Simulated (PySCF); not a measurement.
Compound: C4H10BNO.
Structure used (PBE0-D3(BJ)/def2-SVP), in Å, numbered top down from 1:
```xyz
17
C4H10BNO angstrom
C     -1.6782   -1.2308    1.6569
C     -1.2597   -0.3129    0.7802
C     -2.0072    0.9492    0.4862
C      0.0061   -0.5164   -0.0053
O      0.8197    0.6262    0.0781
B      1.9606    0.7558   -0.6619
N      2.4207   -0.2277   -1.5524
H     -1.0933   -2.1329    1.8596
H     -2.6193   -1.1127    2.2014
H     -1.3634    1.8209    0.6805
H     -2.2897    0.9986   -0.5795
H     -2.9189    1.0342    1.0932
H     -0.2637   -0.7100   -1.0649
H      0.5411   -1.4091    0.3670
H      2.5849    1.7833   -0.5267
H      3.2706   -0.1008   -2.0824
H      1.9729   -1.1201   -1.7102
```

Linear response at B3LYP/def2-SVPD (PySCF, frozen core in the response, non-relativistic). The structure is a single PBE0-D3(BJ)/def2-SVP conformer in the gas phase; no vibrational or solvent corrections.

Static isotropic polarisability: 78.58 au (11.64 Å³), principal values 62.5, 76.5, 96.8 au.

What is the polarisability at 1064 nm and at the sodium D line?

79.30 au at 1064 nm (+0.9 %), 81.02 au at 589.3 nm (+3.1 %). The rise at 589.3 nm is 3.38 times that at 1064 nm; a pure ω² law gives 3.26. The lowest singlet lies at 193 nm, shorter than both wavelengths.

What is the isotropic C6 coefficient between two such molecules, C6 = (3/π)∫α(iω)² dω?

2512 au (Eh·bohr⁶) by a ten-point quadrature over imaginary frequencies, which is 1500 eV·Å⁶ or 145 J·nm⁶/mol.

Which effective excitation energy ω̄ makes London's formula C6 = (3/4)α²ω̄ exact here?

ω̄ = 4·C6/(3α²) = 0.542 Eh = 14.8 eV. A one-pole form α(ω) = α/(1 − ω²/ω̄²) fitted to the 1064 nm value gives 12.2 eV.

How anisotropic is the static polarisability, by Δα² = ½[(α1 − α2)² + (α2 − α3)² + (α3 − α1)²]?

Δα = 29.9 au, or 0.38 of the isotropic value.

What three-body coefficient follows from the one-pole estimate C9 = (3/4)·α·C6?

148000 au. This is an estimate from the two numbers above, not a computed integral.

What n − 1 at the D line would an ideal gas of it have at 273.15 K and 1 atm (2.6868 × 10¹⁹ cm⁻³), by n − 1 = 2π·N·α′?

20.27 × 10⁻⁴, a formal value whether or not that pressure can be reached.

Cost: the TDDFT B3LYP/def2-SVPD run behind this (17 atoms in its input) took 94 s (wall time) on one thread (processor not recorded).
